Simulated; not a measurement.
Reactions of AlH6NSiTe (`[NH2][AlH][SiH2][TeH]`).

Isolated molecules relaxed with PBE0-D4/def2-TZVP; ΔE leaves out vibrations. CBS: MP2 limit from def2 TZ/QZ plus the TZ coupled-cluster correction, frozen cores. This one scheme is used for every species. DFT in def2-TZVPP. def2 core potentials past Kr. For Se, Te outer-core shells are correlated without core-valence functions, which leaves a few kJ/mol of doubt a bond. Scalar relativity is left out up to krypton. Each species was taken in one conformer, which may not be the lowest.

```csv
reaction,CCSD/CBS(def2) (kJ/mol),MP2/CBS(def2) (kJ/mol),PBE-D4 (kJ/mol),PBE0-D4 (kJ/mol)
`[NH2][AlH][SiH2][TeH]` + propene → `C=C(C)[TeH]` + `[NH2][AlH][SiH3]`,99,98,98,104
`[NH2][AlH][SiH2][TeH]` + NH₃ → `N[SiH2][TeH]` + `[NH2][AlH2]`,-35,-40,-17,-22
`[NH2][AlH][SiH2][TeH]` + dimethyl ether → `C[O][AlH][NH2]` + `C[SiH2][TeH]`,-204,-215,-175,-183
`[NH2][AlH][SiH2][TeH]` + H₂O → `[NH2][AlH][OH]` + `[SiH3][TeH]`,-121,-124,-98,-103
`[NH2][AlH][SiH2][TeH]` + SiH₄ → `[SiH3][TeH]` + `[NH2][AlH][SiH3]`,10,15,12,11
`[NH2][AlH][SiH2][TeH]` + CH₃OH → `OC[SiH2][TeH]` + `[NH2][AlH2]`,35,31,43,43
`[NH2][AlH][SiH2][TeH]` + H₂Se → `[NH2][AlH][SeH]` + `[SiH3][TeH]`,-109,-115,-89,-97
`[NH2][AlH][SiH2][TeH]` + HCl → `[NH2][AlH][Cl]` + `[SiH3][TeH]`,-156,-160,-132,-140
`[NH2][AlH][SiH2][TeH]` → `N[SiH2][AlH][TeH]`,11,15,14,11
`[NH2][AlH][SiH2][TeH]` + `[SiH3]N[SiH3]` → `[NH2][AlH][N]([SiH3])[SiH3]` + `[SiH3][TeH]`,-88,-94,-69,-74
```

**Question.** Give the CCSD(T)/CBS values in the same order. (Best estimate.)

**Answer.** The calculation gave: 97, -32, -201, -117, 12, 36, -106, -151, 13, -87 kJ/mol.

Largest T1 diagnostic: 0.013, for `[NH2][AlH][SiH3]`.

Wall-clock times of runs on species here (2 to 14 atoms): PBE-D4/def2-TZVPP single point (23 runs), 0.25 to 7 s each; PBE0-D4/def2-TZVPP single point (23 runs), 0.2 to 6 s each; PBE0-D4/def2-TZVP relaxation (23 runs), 0.65 s to 1.8 min each; PBE0-D4/def2-TZVP vibrational analysis (17 runs), 0.8 s to 2.8 min each. They ran on 2 to 4 threads of various AMD EPYC, Arm Neoverse and Intel Xeon processors (where recorded). Some hosts were shared with other jobs. The program was a development build.
